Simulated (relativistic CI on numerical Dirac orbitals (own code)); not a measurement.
# Electric-dipole lines of Lr LXXXIV

Method of calculation: Dirac-Coulomb-Breit CI, orbitals from a KLI potential per configuration, QED by a radiative potential, unscaled Slater integrals (own radial code, finite nucleus).

CI space (outside the closed core [Ne]): 3s²3p⁶3d², 3s²3p⁵3d³, 3s3p⁶3d³, 3s²3p⁶3d4s, 3s²3p⁶3d4p, 3s²3p⁶3d4d, 3s²3p⁵3d²4s, 3s²3p⁶3d4f, 3s²3p⁵3d²4p, 3s²3p⁶4s², 3s²3p⁵3d²4d, 3p⁶3d⁴, 3p⁵3d⁵, 3p⁵3d⁴4s. Double excitations out of closed p, d and f shells are left out; levels of such configurations are missing from the list, as are those of other unlisted configurations, and high levels can miss mixing partners. These lack a partner that the ground configuration has and come out too high: 3s²3p⁵3d²4p, 3s²3p⁵3d²4d.

```
λ vac (Å)                Lower                   Upper   A (s⁻¹)  E lower (eV)  E upper (eV)
   2.5837    3s²3p⁶3d² ³P0 [2]  3s²3p⁵3d²4s ³P°1 [173]  1.68e+14         39.51       4838.14
   2.5843    3s²3p⁶3d² ³F2 [1]  3s²3p⁵3d²4s ³G°3 [171]  1.77e+14          0.00       4797.52
   2.5846    3s²3p⁶3d² ³F3 [3]  3s²3p⁵3d²4s ³F°3 [191]  1.08e+14        346.65       5143.74
   2.5856    3s²3p⁶3d² ³F2 [1]  3s²3p⁵3d²4s ³F°2 [170]  1.56e+14          0.00       4795.25
   2.5866    3s²3p⁶3d² ³F2 [1]  3s²3p⁵3d²4s ³D°1 [169]  1.43e+14          0.00       4793.28
   2.5868    3s²3p⁶3d² ³F3 [3]  3s²3p⁵3d²4s ³G°4 [190]  1.40e+14        346.65       5139.60
   2.5911    3s²3p⁶3d² ¹G4 [5]  3s²3p⁵3d²4s ¹H°5 [198]  1.31e+14        367.31       5152.34
   5.3549    3s²3p⁶3d² ³F2 [1]     3s²3p⁵3d³ ³D°1 [83]  8.82e+13          0.00       2315.35
   5.3720    3s²3p⁶3d² ³F3 [3]     3s²3p⁵3d³ ¹G°4 [94]  2.07e+13        346.65       2654.64
   5.3864    3s²3p⁶3d² ³F3 [3]     3s²3p⁵3d³ ³F°3 [93]  3.50e+13        346.65       2648.43
   5.3918    3s²3p⁶3d² ³P2 [4]     3s²3p⁵3d³ ³S°1 [95]  7.56e+13        362.77       2662.26
   5.3921    3s²3p⁶3d² ¹G4 [5]     3s²3p⁵3d³ ¹F°3 [97]  6.81e+13        367.31       2666.66
   5.4080    3s²3p⁶3d² ³P1 [6]     3s²3p⁵3d³ ³D°2 [96]  5.49e+13        372.24       2664.84
   5.4104    3s²3p⁶3d² ³F3 [3]     3s²3p⁵3d³ ³D°2 [91]  6.64e+13        346.65       2638.22
   5.4158   3s²3p⁶3d² ¹D2 [12]    3s²3p⁵3d³ ¹D°2 [123]  5.78e+13        720.15       3009.44
   5.4205    3s²3p⁶3d² ¹G4 [5]     3s²3p⁵3d³ ¹G°4 [94]  7.85e+13        367.31       2654.64
   5.4244    3s²3p⁶3d² ³P2 [4]     3s²3p⁵3d³ ³F°3 [93]  3.89e+13        362.77       2648.43
   5.4250   3s²3p⁶3d² ¹D2 [12]    3s²3p⁵3d³ ³D°3 [122]  4.03e+13        720.15       3005.55
   5.4264   3s²3p⁶3d² ³F4 [11]    3s²3p⁵3d³ ³D°3 [116]  4.49e+13        705.19       2990.02
   5.4398   3s²3p⁶3d² ³F4 [11]    3s²3p⁵3d³ ³G°5 [115]  6.01e+13        705.19       2984.39
   5.4407   3s²3p⁶3d² ³F4 [11]    3s²3p⁵3d³ ³F°4 [114]  6.02e+13        705.19       2984.00
   5.4945    3s²3p⁶3d² ³F2 [1]     3s²3p⁵3d³ ³F°2 [82]  4.95e+13          0.00       2256.52
   5.5371    3s²3p⁶3d² ³F3 [3]     3s²3p⁵3d³ ³H°4 [88]  1.36e+13        346.65       2585.82
   5.5881    3s²3p⁶3d² ¹G4 [5]     3s²3p⁵3d³ ³I°5 [89]  1.48e+13        367.31       2586.03
   5.6194  3s²3p⁵3d³ ³H°6 [17]      3s3p⁶3d³ ³G5 [112]  6.59e+13        775.62       2981.98
   5.6196  3s²3p⁵3d³ ³I°7 [40]      3s3p⁶3d³ ³H6 [138]  6.44e+13       1126.33       3332.62
   5.6244  3s²3p⁵3d³ ⁵F°3 [14]      3s3p⁶3d³ ⁵F2 [109]  4.47e+13        758.78       2963.17
   5.6384  3s²3p⁵3d³ ³F°4 [29]      3s3p⁶3d³ ³D3 [125]  6.20e+13        824.75       3023.67
   5.6388   3s²3p⁵3d³ ³F°3 [9]       3s3p⁶3d³ ³D2 [92]  7.69e+13        442.13       2640.90
   5.6390  3s²3p⁵3d³ ³G°5 [19]      3s3p⁶3d³ ³G4 [111]  5.14e+13        777.71       2976.40
   5.6411  3s²3p⁵3d³ ⁵G°6 [38]      3s3p⁶3d³ ⁵F5 [134]  6.12e+13       1117.67       3315.55
   5.6470  3s²3p⁵3d³ ⁵G°5 [37]      3s3p⁶3d³ ⁵F4 [132]  6.21e+13       1113.01       3308.59
   5.6473  3s²3p⁵3d³ ⁵G°4 [15]      3s3p⁶3d³ ⁵F3 [108]  5.87e+13        766.82       2962.29
   14.459    3s²3p⁶3d² ³F3 [3]     3s²3p⁵3d³ ³F°3 [62]  3.66e+12        346.65       1204.16
   14.503    3s²3p⁶3d² ¹G4 [5]     3s²3p⁵3d³ ¹F°3 [67]  6.19e+12        367.31       1222.21
   14.506   3s²3p⁶3d² ³F4 [11]     3s²3p⁵3d³ ³D°3 [79]  6.52e+12        705.19       1559.88
   14.544    3s²3p⁶3d² ³P2 [4]     3s²3p⁵3d³ ³D°2 [66]  4.43e+12        362.77       1215.22
   14.584    3s²3p⁶3d² ³F3 [3]     3s²3p⁵3d³ ³D°2 [60]  5.03e+12        346.65       1196.78
   14.622    3s²3p⁶3d² ³P0 [2]     3s²3p⁵3d³ ³D°1 [35]  5.81e+12         39.51        887.45
   14.647    3s²3p⁶3d² ³F2 [1]     3s²3p⁵3d³ ³F°2 [33]  5.23e+12          0.00        846.50
   14.694    3s²3p⁶3d² ¹G4 [5]     3s²3p⁵3d³ ¹G°4 [65]  6.38e+12        367.31       1211.05
   14.707    3s²3p⁶3d² ³F2 [1]     3s²3p⁵3d³ ³D°1 [32]  5.41e+12          0.00        843.06
   14.714    3s²3p⁶3d² ³F2 [1]     3s²3p⁵3d³ ³G°3 [31]  5.23e+12          0.00        842.65
   14.869   3s²3p⁶3d² ³F4 [11]     3s²3p⁵3d³ ³F°4 [77]  5.52e+12        705.19       1539.02
   15.172    3s²3p⁶3d² ¹G4 [5]     3s²3p⁵3d³ ¹H°5 [57]  2.14e+12        367.31       1184.50
```

Terms are leading LS components. Brackets give the number of a level in order of energy, since labels repeat. The list gives strong lines, with weight on those to low levels, without lines whose two gauges differ by over a factor of 2.5, among the lowest 200 of 1552 levels, so that lines to higher ones, which can be the strongest, are missing. Levels whose partners in the same complex of configurations lie outside the list can be far off, and so can their lines. Rates are taken at the computed energies, electric ones in the length gauge.

At this charge energies of transitions that change n are usually good to better than 1 %, and those within a shell (Δn = 0) to a few per cent.

LS names give the leading component of a level, which can be under half, so a name can repeat, a term be missing and a line seem to break the LS rules.

The run behind this took 1.9 s (wall time) on one thread of Intel Xeon Platinum 8488C (Sapphire Rapids). The host was shared with other jobs, which can slow a run.
